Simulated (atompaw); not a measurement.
**Scattering properties, PAW (atompaw) potential for Ac (Z = 89)**

Ac, PAW, made with atompaw 4.2.0.5 (LDA (PW92), scalar-relativistic). Core [Xe] 4f14 5d10 6s2, reference 6p6 6d1 7s2 7p0. Waves: 7s (bound): rc 3.00 bohr; 7s channel at 0.25 Ry: rc 3.00 bohr; 6p (bound): rc 2.20 bohr; 7p (bound, empty): rc 2.80 bohr; 6d (bound): rc 3.00 bohr; 6d channel at 0.25 Ry: rc 3.00 bohr; 5f channel at 0.05 Ry: rc 3.00 bohr; 5f channel at 1.15 Ry: rc 3.00 bohr. Local part: troulliermartins scheme with l = 4 at 0.5 Ry, radius 2.25 bohr. Core correction: smooth core density matched at 1.70 bohr. Augmentation charge: sinc compensation charge, radius 2.60 bohr; PAW radius 3.00 bohr; waves and projectors: custom polynom vanderbiltortho.

The phase is arctan(r·u′/u) with u = r·R(r), unwrapped; energies in Ry, scanned from -3 to 5 Ry. A pole is an energy at which the radial function vanishes at the test radius. The pseudo phase is shifted by a multiple of π to meet the all-electron one at the reference energy, and phase errors are pseudo minus all-electron; the curves can meet again beyond the range given. Levels narrower than the energy grid can be missing from the lists of poles.

| channel | radius (bohr) | reference energy (Ry) | poles, all-electron | poles, pseudo | unbroken range about the reference energy with phases within 0.05 rad | phase error 1 Ry above the reference energy (rad) |
| --- | --- | --- | --- | --- | --- | --- |
| s | 3.01 | -0.30 | -2.89, 3.02 | 3.04 | -2.8 to 1.6 | -0.000 |
| p | 3.01 | -0.09 | -1.12, 4.81 | -1.12, 2.90 | below 1.3 | -0.005 |
| d | 3.01 | -0.17 | 1.14 | 1.14 | below 3.2 | -0.000 |
| f | 3.01 | 0.05 | 0.24, 4.31 | 0.24, 4.60 | the whole range | +0.000 |

Note: ghost state, extra bound levels that the all-electron valence spectrum of the same l lacks: s at -42.5 eV. A true bound ghost makes a file unfit for plane-wave use.

Phases in the f channel:

```
E (Ry)  all-electron  pseudo
 -3.00         1.387   1.388
 -2.52         1.372   1.372
 -2.04         1.351   1.352
 -1.56         1.322   1.322
 -1.08         1.273   1.274
 -0.60         1.162   1.163
 -0.12         0.110   0.111
  0.36        -1.658  -1.658
  0.84        -1.855  -1.854
  1.32        -2.080  -2.080
  1.80        -2.732  -2.722
  2.28        -3.983  -3.958
  2.76        -4.414  -4.396
  3.24        -4.567  -4.550
  3.72        -4.647  -4.629
  4.20        -4.702  -4.680
  4.68        -4.746  -4.718
```

Cost: the atompaw run behind this took 9 s (wall time) on one thread (processor not recorded).
